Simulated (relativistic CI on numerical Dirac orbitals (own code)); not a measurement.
Radial parameters of Ac49+

Method of calculation: Dirac-Coulomb-Breit CI, KLI orbitals optimised for each configuration, a model potential for QED, unscaled Slater integrals (own radial code, finite nucleus).

Slater integrals F^k, G^k are unscaled and averaged over j, outside the closed core [Ar] 3d10; ζ comes from projecting the Hamiltonian with its Breit term on Σ l·s of the shell.

- 4s²4p⁶4d⁴: F^2(4d,4d) = 308820, F^4(4d,4d) = 210470, ζ(4d) = 158120 cm⁻¹; <r>(4d) = 0.3231, <r^2>(4d) = 0.1195 (bohr units).
- 4s²4p⁶4d³4f: F^2(4d,4d) = 308640, F^4(4d,4d) = 210340, ζ(4d) = 157950, F^2(4d,4f) = 312220, F^4(4d,4f) = 202470, G^1(4d,4f) = 305090, G^3(4d,4f) = 215200, G^5(4d,4f) = 159620, ζ(4f) = 32122 cm⁻¹; <r>(4d) = 0.3233, <r^2>(4d) = 0.1196, <r>(4f) = 0.2973, <r^2>(4f) = 0.09979 (bohr units).
- 4s²4p⁵4d⁵: ζ(4p) = 1.3e+06, F^2(4d,4d) = 308760, F^4(4d,4d) = 210420, F^2(4p,4d) = 308430, G^1(4p,4d) = 379800, G^3(4p,4d) = 243780, ζ(4d) = 157650 cm⁻¹; <r>(4p) = 0.3233, <r^2>(4p) = 0.1186, <r>(4d) = 0.3231, <r^2>(4d) = 0.1195 (bohr units).

Question: Give the Racah parameters of the d shell in 4s²4p⁶4d⁴.

Answer: B = F²/49 − 5F⁴/441 = 3916 cm⁻¹ and C = 35F⁴/441 = 16704 cm⁻¹.

Averages of the first 10 configurations, taken without configuration mixing, which lowers the lowest level and can move excited configurations by several eV; other configurations of the list can lie among them:

| Configuration | Parity | States | Average energy above the lowest level (eV) |
| --- | --- | --- | --- |
| 4s²4p⁶4d⁴ | even | 210 | 121.8 |
| 4s²4p⁶4d³4f | odd | 1680 | 414.5 |
| 4s²4p⁵4d⁵ | odd | 1512 | 461.9 |
| 4s4p⁶4d⁵ | even | 504 | 781.1 |
| 4s4p⁶4d⁴4f | odd | 5880 | 1070.9 |
| 4s²4p⁶4d³5s | even | 240 | 934.8 |
| 4s²4p⁶4d³5d | even | 1200 | 1228.8 |
| 4s²4p⁶4d³5g | even | 2160 | 1453.0 |
| 4p⁶4d⁶ | even | 210 | 1446.2 |
| 4p⁵4d⁷ | odd | 720 | 1782.2 |

Cost: the calculation behind this took 2.3 s of wall time on one thread of Arm Neoverse N1. The host was shared, so the time is rough.
